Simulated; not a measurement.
`CCB(Cl)Cl` + H–F → `FB(Cl)Cl` + ethane at 298.15 K and 1 bar (ligand exchange at a B–C bond).

Isolated molecules relaxed with PBE0-D4/def2-TZVP; ΔE leaves out vibrations. CCSD(T)/CBS is frozen-core, at the limit of the def2 triple- and quadruple-zeta sets. Each species was taken in one conformer, which may not be the lowest.

```tsv
species	CCSD(T)/CBS energy (Eh)	H − E (kJ/mol)	S (J/(mol·K))
`CCB(Cl)Cl`	-1023.55650	208.3	345.5
H–F	-100.39431	33.5	173.6
`FB(Cl)Cl`	-1044.28205	37.6	287.3
`CC`	-79.71389	207.7	227.7
```

H − E and S are ideal-gas, rigid-rotor, harmonic terms from PBE0-D4/def2-TZVP, for one conformer and one mirror image of each species. 1 Eh = 2625.50 kJ/mol, R = 8.31446 J/(mol·K).

Q: By hand: ΔE, ΔH, ΔS and ΔG.

A: ΔE = (-1044.28205) + (-79.71389) − (-1023.55650) − (-100.39431) = -0.04513 Eh = -118.5 kJ/mol. Δ(H − E) = 37.6 + 207.7 − 208.3 − 33.5 = 3.5, so ΔH = -115.0 kJ/mol. ΔS = 287.3 + 227.7 − 345.5 − 173.6 = -4.1 J/(mol·K). ΔG = -115.0 − 298.15 × (-4.1)/1000 = -113.8 kJ/mol.

Q: By hand: the equilibrium constant, and the temperature at which ΔG would vanish if ΔH and ΔS stayed fixed.

A: log₁₀ K = −ΔG/(RT ln 10) = 19.9. ΔG = 0 at ΔH/ΔS = 28049 K, far beyond where these terms or the molecules hold.

The number of gas molecules stays the same, so ΔS is small and ΔH decides. A doubt of 5 kJ/mol in ΔE shifts log₁₀ K by 0.9 here. Other conformers and mirror images would add mixing entropy, several J/(mol·K) or more a flexible species. Modes under 60 cm⁻¹, often nearly free rotors, make the harmonic entropy too high. These are equilibria of isolated gas molecules and say nothing of rates. Largest T1 diagnostic: 0.012 (customary marks: 0.02 for closed shells, 0.045 for open ones).

Wall-clock times of runs on species here (2 to 10 atoms): PBE0-D4/def2-TZVP relaxation (4 runs), 0.76 to 32 s each; PBE0-D4/def2-TZVP vibrational analysis (4 runs), 1.2 s to 2.4 min each. They ran on 2 to 4 threads of Arm Neoverse V1 (where recorded). Some hosts were shared with other jobs. The program was a development build.
